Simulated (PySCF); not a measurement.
Pb (SMILES [Pb]), triplet (core potentials on Pb).

Input for PySCF:
```python
from pyscf import gto, scf, dft

mol = gto.Mole()
mol.atom = '''
    Pb    0.00000000    0.00000000    0.00000000
'''
mol.basis = 'def2-svp'
mol.ecp = {'Pb': 'def2-svp'}
mol.spin = 2
mol.verbose = 4
mol.build()

mf = dft.UKS(mol)
mf.xc = 'pbe0'
mf.kernel()
```

Task: What does this run give for the number of basis functions, total energy, HOMO energy?

Result: 
The number of basis functions is 26 and the total energy is -192.832971 Ha. The HOMO energy comes out as -4.75 eV.

These values belong to the state on which the SCF converged, which isn't shown to be the lowest.
